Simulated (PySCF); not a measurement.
The vertical singlet excitations below were computed for one of the candidates. Computed with TDDFT PBE0/def2-SVPD, vertical, gas phase, core orbitals frozen in the response (PySCF 2.14.0, density-fitted response routines). Geometries: GFN2-xTB, one conformer each.

```csv
state,λ (nm),f
S1,254.8,0.090
S2,230.9,0.0000
S3,226.9,0.067
S4,207.7,0.0000
S5,197.6,0.0000
S6,193.7,0.0003
```

Question: Which candidate is it?
A. `C(=C(F)F)(C(C)(N)C)F`
B. `CC(C)=NCC(F)(F)F`
C. `C#C[C@@]12C(C#N)=C[C@H]3[C@@H]1[C@H]32`
D. `CNCCC(F)=C(F)F`

Answer: C. Its S1, at 4.87 eV, is the lowest among the candidates; the nearest of the others has S1 at 5.18 eV. S1 is HOMO→LUMO (93%). Löwdin shares by element: HOMO carbon 52% or more, nitrogen 12% (atoms not listed hold the other 36%); LUMO carbon 61% or more, nitrogen 14% (atoms not listed hold the other 26%). At the same level the other candidates give, for their lowest levels:
- `CC(C)=NCC(F)(F)F`: 239 nm (f 0.000); 184 nm (f 0.011); 164 nm (f 0.029); 162 nm (f 0.341); 161 nm (f 0.014); T1 4.41 eV; HOMO -7.47, LUMO -0.33 eV
- `CNCCC(F)=C(F)F`: 212 nm (f 0.003); 196 nm (f 0.011); 192 nm (f 0.009); 185 nm (f 0.021); 182 nm (f 0.007); T1 4.48 eV; HOMO -6.69, LUMO 0.38 eV
- `CC(C)(N)C(F)=C(F)F`: 193 nm (f 0.022); 188 nm (f 0.009); 186 nm (f 0.016); 178 nm (f 0.002); 170 nm (f 0.001); T1 4.57 eV; HOMO -7.32, LUMO 0.38 eV
Triplets come from the Tamm–Dancoff approximation.

Timing: 4 timed runs behind this (TDDFT PBE0/def2-SVPD; inputs of 15 to 17 atoms) took 29 to 68 s of wall time each, on one thread of AMD EPYC 9R45 or Arm Neoverse V2. The hosts were shared with other jobs, which can slow a run.
